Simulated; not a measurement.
The numbers below are computed, except where a source is named.
All-electron atom: Ga+ in [Ar] 3d10 4s1.5 5s0.5 (fractional occupations, a model configuration). Level of theory: scalar-relativistic Kohn-Sham, RPBE, spin-polarised, spherical densities, finite nucleus; open shells are filled with parallel spins first; Fermi nuclear charge, rms radius 3.9973 fm (a radial shooting solver on a logarithmic mesh with Libxc functionals).

Local quantities along the radius. ELF = 1/(1 + alpha^2) is the electron localisation function; alpha = (tau - tau_W)/tau_unif compares the Pauli kinetic energy density with that of the uniform gas (summed over spins); -r V(r) is the screened charge that the Kohn-Sham potential of spin up presents (atomic units); 4 pi r^2 rho is in e/bohr. tau is taken from the large components.

r (bohr)	ELF	alpha	-r V(r)	4 pi r^2 rho
0.002536	1.000	0.01822	30.73	1.631
0.002929	1.000	0.01857	30.68	2.107
0.003409	1.000	0.01911	30.62	2.750
0.003937	1.000	0.01979	30.55	3.523
0.004584	1.000	0.02073	30.47	4.551
0.005294	1.000	0.02188	30.38	5.765
0.006163	0.999	0.02344	30.27	7.345
0.007117	0.999	0.02534	30.15	9.164
0.008286	0.999	0.02793	30.00	11.46
0.009569	0.999	0.03113	29.85	14.02
0.01114	0.999	0.03560	29.65	17.10
0.01287	0.998	0.04128	29.44	20.35
0.01498	0.998	0.04952	29.19	24.03
0.0173	0.996	0.06049	28.91	27.60
0.02014	0.994	0.07722	28.58	31.20
0.02326	0.990	0.1008	28.23	34.19
0.02707	0.981	0.1391	27.81	36.57
0.03127	0.963	0.1965	27.36	37.81
0.0364	0.920	0.2950	26.83	37.86
0.04237	0.827	0.4578	26.24	36.66
0.04894	0.671	0.7005	25.62	34.69
0.05697	0.472	1.057	24.89	32.38
0.06579	0.335	1.407	24.14	30.78
0.0766	0.287	1.575	23.28	30.59
0.08846	0.333	1.417	22.41	32.26
0.103	0.467	1.068	21.45	35.79
0.1189	0.625	0.7742	20.47	39.83
0.1385	0.747	0.5816	19.36	43.15
0.1599	0.799	0.5018	18.25	43.82
0.1861	0.789	0.5178	17.01	40.99
0.215	0.695	0.6630	15.80	35.44
0.2503	0.475	1.052	14.46	28.49
0.289	0.273	1.632	13.15	23.26
0.3365	0.223	1.868	11.78	21.03
0.3886	0.335	1.409	10.56	22.11
0.4524	0.558	0.8904	9.255	24.85
0.5225	0.709	0.6411	8.037	26.62
0.6082	0.768	0.5490	6.819	25.87
0.7024	0.763	0.5576	5.781	22.51
0.8177	0.701	0.6525	4.844	17.31
0.952	0.577	0.8569	4.075	12.00
1.099	0.416	1.185	3.490	7.898
1.28	0.269	1.649	3.010	4.911
1.478	0.199	2.007	2.671	3.175
1.721	0.197	2.018	2.416	2.089
1.987	0.251	1.728	2.236	1.436
2.314	0.326	1.437	2.053	0.9351
2.672	0.295	1.546	1.875	0.5777
3.111	0.101	2.979	1.763	0.3214
3.592	0.025	6.193	1.685	0.1878
4.182	0.032	5.460	1.272	0.1343
4.83	0.263	1.672	1.710	0.1324
5.623	0.872	0.3839	1.766	0.1265
6.493	0.987	0.1157	1.493	0.09547
7.559	0.999	0.03649	1.389	0.05592
8.73	1.000	0.01205	1.469	0.02741
10.16	1.000	0.003766	1.446	0.009666
11.74	1.000	0.001362	1.298	0.002513
13.66	1.000	0.0004920	1.170	0.0004022

On this mesh the ELF has minima near r = 0.077, 0.34, 1.7, 3.6 bohr, which separate the shells, and maxima near 0.16 (0.80), 0.61 (0.77), 2.3 (0.33).

Cost: the calculation behind this needed 0.21 s (wall time) on one thread (processor not recorded).
